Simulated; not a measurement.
Task: Predict a relaxed structure of CoCl tetraazaporphyrin (C₁₆H₈ClCoN₈), charge 0, singlet, at PBE-D4/def2-SVP.

Result: 
Cartesian coordinates in Å:
```
C 1.972 -3.691 -0.013
C 2.086 -3.373 -1.336
C 1.405 -2.101 -1.523
N 1.345 -1.494 -2.699
C 0.721 -0.334 -2.842
C 0.641 0.356 -4.120
C -0.047 1.515 -3.901
C -0.391 1.538 -2.487
N -1.053 2.544 -1.935
C -1.353 2.542 -0.644
C -2.078 3.632 -0.011
C -2.194 3.313 1.312
C -1.540 2.026 1.493
N -1.454 1.433 2.674
C -0.851 0.262 2.813
C -0.740 -0.410 4.098
C -0.051 -1.569 3.879
C 0.262 -1.610 2.459
N 0.947 -2.603 1.911
C 1.221 -2.615 0.615
N 0.860 -1.666 -0.327
N -0.257 -0.497 1.819
N -1.056 1.558 0.283
N 0.063 0.390 -1.862
H 2.342 -4.563 0.538
H 2.573 -3.916 -2.153
H 1.075 -0.044 -5.043
H -0.324 2.313 -4.597
H -2.435 4.511 -0.559
H -2.671 3.862 2.131
H -1.158 -0.002 5.025
H 0.243 -2.358 4.579
Co 0.015 0.008 0.003
Cl 1.885 1.042 0.416
```
Point group C4v (tolerance 0.1 Å). The metal has 5 neighbours: N 1.90 Å, N 1.90 Å, N 1.90 Å, N 1.90 Å, Cl 2.18 Å. This is one stationary point.

Single mean-field runs in def2-SVP are fitted with def2-universal-jkfit. The restricted singlet is unstable towards broken spin symmetry in Hartree–Fock (as tested in another run); at PBE-D4/def2-SVP this wasn't settled.

Cost: the PBE-D4/def2-SVP relaxation behind this (34 atoms in its input) needed 25 s of wall time on one NVIDIA H100 GPU, with 2 threads of AMD EPYC 7R13. Command: `dft run in.yaml --threads 2 --pin off --events-out ev --progress --plain --max-ram 32768MiB --backend cuda --devices 0, --max-vram 18GiB`. The host and GPU were shared with other jobs. The program was a development build.
